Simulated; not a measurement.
Harmonic frequencies (cm⁻¹) at PBE0-D4/def2-TZVP from the program: 34, 48, 104, 121, 191, 388, 422, 495, 521, 575, 620, 664, 692, 710, 750, 779, 845, 911, 1218, 1355, 1439, 1441, 1897, 1952, 1957, 3030, 3043, 3101, 3122, 3126.

Each molecule was computed in one conformer, which needn't be the lowest.

Task: Which molecule is it?
A. `[BH]1[SiH2][GeH2]1`
B. `N/C=C/[SiH3]`
C. `[CH3][AlH][CH2][GaH2]`
D. `N=CCCl`

Result: C.

Wall-clock times of runs on species here: PBE0-D4/def2-TZVP vibrational analysis (4 runs), 89 s to 2.4 min each. They ran on 2 threads of various AMD EPYC and Arm Neoverse processors, plus one NVIDIA H100 GPU for one of the runs. Shared hosts and GPUs; development build.
